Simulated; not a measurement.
Values are calculated unless marked as measured or tabulated.
Q: Numerical settings for the berkelium ion Bk26+, [Xe] 4f14 5d3. Level of theory: scalar-relativistic Kohn-Sham, PBE, spin-unpolarised, spherical densities, point nucleus (a radial shooting solver on a logarithmic mesh with Libxc functionals). The defaults (mesh step 0.008 in ln r, mesh end at 40 bohr or more with all orbitals vanishing there, Anderson mixing 0.5 over 9 steps, residual threshold near 1e-9 with the energy settled to 1e-9 hartree or 1e-11 of itself, here a cap of 77 iterations) give E = -31813.839 hartree and 5d at -710.41 eV in 15 iterations. Run on one thread of a shared host, so times are rough (Intel(R) Xeon(R) 6975P-C): 0.13 s of CPU time, 0.13 s wall, 15 iterations on 2476 mesh points. One setting is changed at a time: mesh step in ln r 0.08; mesh step in ln r 0.03; mesh step in ln r 0.05; mesh end (bohr) 12; mesh end (bohr) 8; residual threshold 0.1; residual threshold 1e-13; mixing 0.01; linear mixing, mixing 0.05; linear mixing, mixing 1; mixing history 20; iteration cap 3. Which runs fail to converge, and which converge to a wrong energy?

A: Not converged within the cap: mesh step in ln r 0.08; linear mixing, mixing 0.05; iteration cap 3. No run marked as converged misses the energy by more than 1 mhartree.
